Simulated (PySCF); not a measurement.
Someone meant to run CAMB3LYP/6-31G run with PySCF on C3H9SSi, doublet, geometry from GFN2-xTB.

PySCF was given this input:
```python
from pyscf import gto, scf, dft

mol = gto.Mole()
mol.atom = '''
C    -0.65581910    1.47443797   -1.21466416
Si   -0.06314066   -0.07709093   -0.27769055
C     1.51624336   -0.77988421   -1.08271036
C    -1.43721760   -1.39878350   -0.23934351
S     0.39453478    0.48170308    1.73515090
H    -0.89939338    1.23332074   -2.24460081
H    -1.54195054    1.89709658   -0.75084446
H     0.11073349    2.24341738   -1.22277179
H     1.87634128   -1.65065181   -0.54318165
H     1.32639151   -1.07675845   -2.10938335
H    -1.70011851   -1.71096520   -1.24515718
H    -2.33442814   -1.01686300    0.23830482
H    -1.11899547   -2.27832619    0.31214292
'''
mol.basis = '6-31g'
mol.spin = 1
mol.verbose = 4
mol.build()

mf = dft.UKS(mol)
mf.xc = 'camb3lyp'
mf.kernel()
```

It wrote (shortened):

```
Traceback (most recent call last):
  File "input.py", line 22, in <module>
  File "site-packages/pyscf/gto/mole.py", line 2604, in build
  File "site-packages/pyscf/gto/mole.py", line 2392, in nelec
RuntimeError: Electron number 56 and spin 1 are not consistent
Note mol.spin = 2S = Nalpha - Nbeta, not 2S+1
```

### Question
Find the mistake and give the fix.

### Answer
The line of atom 11 (H) was lost. The program stops before any SCF cycle: `RuntimeError: Electron number 56 and spin 1 are not consistent`. Mend: put the missing hydrogen line back.
```diff
+    H     2.31359264   -0.04286782   -1.08894708
```
The mended run converges to -807.26260 Eh.
